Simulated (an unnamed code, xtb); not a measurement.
Ranking isomers of CH3NSiZn

8 gas-phase structures of CH3NSiZn, found in a search over its isomers (lower ones may exist). Each was relaxed with GFN2-xTB:

A. `C=[Si]=[N][ZnH]`, a singlet
B. `C1=[N][Zn][SiH2]1`, a singlet
C. `[CH2]1N=[SiH][Zn]1`, a singlet
D. `[CH]1=N[SiH2][Zn]1`, a singlet
E. `N#[C][Zn][SiH3]`, a singlet
F. a singlet given by its coordinates
G. `N#C[SiH2][ZnH]`, a singlet
H. a singlet given by its coordinates

H (Å):

```yaml
atoms:
  - { symbol: C, position_ang: [0.3093, -0.7780, 0.8149] }
  - { symbol: N, position_ang: [-1.2260, 1.5554, -1.8118] }
  - { symbol: Si, position_ang: [-1.8524, 2.4988, -2.9269] }
  - { symbol: Zn, position_ang: [-0.4923, 0.4350, -0.5774] }
  - { symbol: H, position_ang: [-0.3853, -1.5548, 1.1167] }
  - { symbol: H, position_ang: [0.5840, -0.2266, 1.7077] }
  - { symbol: H, position_ang: [1.2051, -1.2703, 0.4522] }
```

Close contacts (Å): C1–Zn4 2.01, N2–Si3 1.59, N2–Zn4 1.82, C1–H5 1.08, C1–H6 1.08, C1–H7 1.08.

F (Å):

```xyz
7

C     0.6635   -0.1571   -0.8490
N     0.3988    0.0145    0.3541
Si   -0.8994    0.7671    1.1710
Zn   -2.1507    1.0310   -0.8617
H    -1.3983   -0.5023    1.7803
H    -0.0833    0.0629   -1.6634
H     1.6432   -0.4830   -1.1816
```

Close contacts (Å): C1–N2 1.24, N2–Si3 1.71, Si3–Zn4 2.40, C1–H6 1.13, C1–H7 1.08, Si3–H5 1.49.

Problem. Estimate their order in r2SCAN-D4/def2-SVP//GFN2-xTB energy at these geometries, lowest first.

Solution. Calculated order at r2SCAN-D4/def2-SVP//GFN2-xTB: H (0.0), E (11.6), G (18.7), D (39.1), F (41.3), C (45.3), B (49.9), A (55.8) kcal/mol.

Energies above the lowest of each column, in kcal/mol; the last columns are at r2SCAN-D4/def2-SVP geometries and were run for some of them only (a dash: not run or not comparable):

| structure | GFN2-xTB | HF/STO-3G | r2SCAN-D4/def2-SVP//GFN2-xTB | r2SCAN-D4/def2-SVP | CCSD(T)/def2-TZVP |
| --- | --- | --- | --- | --- | --- |
| H | 6.7 | 7.9 | 0.0 | 0.0 | 0.0 |
| E | 17.3 | 26.8 | 11.6 | 10.1 | 9.6 |
| G | 12.8 | 28.4 | 18.7 | 18.6 | 19.3 |
| D | 10.5 | 20.7 | 39.1 | – | – |
| F | 0.0 | 46.4 | 41.3 | – | – |
| C | 1.5 | 78.5 | 45.3 | – | – |
| B | 19.8 | 0.0 | 49.9 | – | – |
| A | 16.7 | 118.4 | 55.8 | – | – |

CCSD(T)/def2-TZVP puts H lowest of those it was run on; GFN2-xTB picks F, HF/STO-3G picks B. Some further structures that were screened fall inside this span and aren't listed. Frequencies (r2SCAN-D4/def2-SVP) were run for E, G, H alone.

Over these structures GFN2-xTB departs from r2SCAN-D4/def2-SVP//GFN2-xTB by 18.1 kcal/mol on average once a common shift is removed. The r2SCAN-D4/def2-SVP//GFN2-xTB energy: about 1.8 s on a shared host (unnamed code).

Hardware used for the timed runs behind this: 2 threads of Arm Neoverse V1. The machines were shared, and the unnamed code was a development build.
